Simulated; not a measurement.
The numbers below are computed, except where a source is named.
All-electron atom: Mt in [Hg] 5f14 6p5 6d7 7s2 6f1 (a chosen configuration; the ground configuration is not known).

Level of theory: Dirac Kohn-Sham, PBE, spin-unpolarised, spherical densities, finite nucleus; open shells fill j = l - 1/2 first; Fermi nuclear charge, rms radius 6.02 fm (estimated from 0.836 A^(1/3) + 0.57 fm) (a radial shooting solver on a logarithmic mesh with Libxc functionals).

Energy parts (hartree):
| part | energy |
|---|---|
| total | -43948.6047 |
| kinetic | 60892.0241 |
| electron-nucleus | -119967.5949 |
| Hartree | 15791.5482 |
| exchange-correlation | -664.5821 |

Orbitals (lengths in bohr, moments of r in powers of bohr; <r^-3> diverges for s and p1/2):
orbital  occ.  eigenvalue (hartree)       <r^4>      <r>    <1/r>     <r^-3>  small-component weight
1s1/2       2             -6533.761   7.436e-08  0.01035    173.6          -                1.92e-01
2s1/2       2             -1310.007   9.092e-06  0.04245    46.06          -                4.71e-02
2p1/2       2             -1274.960   4.808e-06  0.03319    46.52          -                4.76e-02
2p3/2       4             -933.3380  0.00001328  0.04605    27.83      66680                3.67e-02
3s1/2       2             -348.2915   0.0003261   0.1121    16.25          -                1.65e-02
3p1/2       2             -331.2209   0.0002646   0.1038    16.27          -                1.66e-02
3p3/2       4             -249.1601   0.0005503   0.1267    11.30      17880                1.33e-02
3d3/2       4             -222.3051   0.0003331   0.1082    11.20       3234                1.32e-02
3d5/2       6             -207.7967   0.0004025   0.1145    10.41       2204                1.25e-02
4s1/2       2             -97.95654    0.006167   0.2407    6.933          -                6.37e-03
4p1/2       2             -89.67302    0.005975   0.2364    6.852          -                6.29e-03
4p3/2       4             -66.56191     0.01125   0.2786    5.158       5171                5.04e-03
4d3/2       4             -53.61507     0.01078   0.2703    4.990      909.9                4.81e-03
4d5/2       6             -49.77324     0.01259   0.2818    4.711      598.5                4.55e-03
4f5/2       6             -32.75196     0.01059   0.2615    4.492      161.2                4.20e-03
4f7/2       8             -31.63517     0.01139   0.2669    4.388      146.8                4.09e-03
5s1/2       2             -24.78370     0.09201   0.4794    3.190          -                2.36e-03
5p1/2       2             -21.14525      0.1016   0.4885    3.086          -                2.26e-03
5p3/2       4             -14.69230      0.1918   0.5730    2.429       1435                1.75e-03
5d3/2       4              -9.38046      0.2633   0.6107    2.221      225.2                1.51e-03
5d5/2       6              -8.45247      0.3118   0.6370    2.106      144.9                1.41e-03
5f5/2       6              -2.29013      0.8144   0.7657    1.704      27.20                9.71e-04
5f7/2       8              -2.10882      0.9068   0.7848    1.659      24.24                9.31e-04
6s1/2       2              -4.44958       1.753    1.000    1.391          -                6.64e-04
6p1/2       2              -3.19961       2.437    1.077    1.277          -                5.72e-04
6p3/2       3              -1.95263       5.557    1.316   0.9936      257.8                3.85e-04
6d3/2       4              -0.57486       22.66    1.778   0.7264      23.54                2.07e-04
6d5/2       3              -0.48230       30.78    1.908   0.6737      13.99                1.79e-04
6f5/2       1              -0.01590      141500    17.22  0.06421  0.0005883                8.95e-07
6f7/2       0              -0.01590      141500    17.22  0.06420  0.0005820                8.94e-07
7s1/2       2              -0.54702       74.75    2.507   0.5103          -                1.04e-04

The highest occupied level is 6f5/2 at -0.433 eV. The density falls to 0.001 e/bohr^3 at r = 4.22 bohr. The electron density at the nucleus is 2.675e+07 e/bohr^3. Summed over all electrons, <r^2> = 394.5 bohr^2, which gives a Langevin (diamagnetic) susceptibility term of -312 x 10^-6 cm^3/mol.

Run time: the calculation behind this took 0.21 s on one thread (processor not recorded).
